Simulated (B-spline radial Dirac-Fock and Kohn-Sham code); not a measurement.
**K-line shifts caused by a second vacancy in Mc**

System: the Mc atom, [Rn] 5f14 6d10 7s2 7p3 (predicted ground configuration).

The run's input, task.json:

```json
{"items": [{
  "Z": 115,
  "q": 0,
  "cfg": [[1, 0, 2], [2, 0, 2], [2, 1, 6], [3, 0, 2], [3, 1, 6], [3, 2, 10], [4, 0, 2], [4, 1, 6], [4, 2, 10], [4, 3, 14], [5, 0, 2], [5, 1, 6], [5, 2, 10], [5, 3, 14], [6, 0, 2], [6, 1, 6], [6, 2, 10], [7, 0, 2], [7, 1, 3]],
  "A": 290,
  "rrms": 6.1036,
  "do": ["binding", "quiet", "double"]
}]}
```

Launch: `python xray_run.py task.json out`

Method: ΔSCF Dirac-Fock with Breit, self-energy and vacuum polarisation, finite nucleus, configuration average. Computed with a radial B-spline solver. Each two-hole energy is an average over J within one jj subconfiguration, not an observable level; in light atoms, where LS coupling holds, the j-resolved values are not observed lines, and for a K spectator the Kα1 hypersatellite is nearly forbidden. The model has no electron correlation.

Lines without a spectator: Kα2 (K-L2) 163763.4 eV, Kα1 (K-L3) 176237.3 eV, Kβ3 (K-M2) 194160.2 eV, Kβ1 (K-M3) 197210.2 eV. Shifts in eV with one spectator hole (a dash: not computed, or left out as unreliable):

| spectator hole | Kα2 | Kα1 | Kβ3 | Kβ1 |
| --- | --- | --- | --- | --- |
| K (1s) | +2213.6 | +2724.3 | +2995.3 | +3119.9 |
| L2 (2p1/2) | +373.8 | +626.9 | – | +928.9 |
| L3 (2p3/2) | +116.2 | +184.1 | +387.1 | – |
| M2 (3p1/2) | – | +116.0 | +164.0 | +202.5 |
| M3 (3p3/2) | +22.62 | – | +78.0 | +89.8 |
| M4 (3d3/2) | +3.45 | +5.66 | – | – |
| M5 (3d5/2) | -2.40 | +5.80 | – | – |
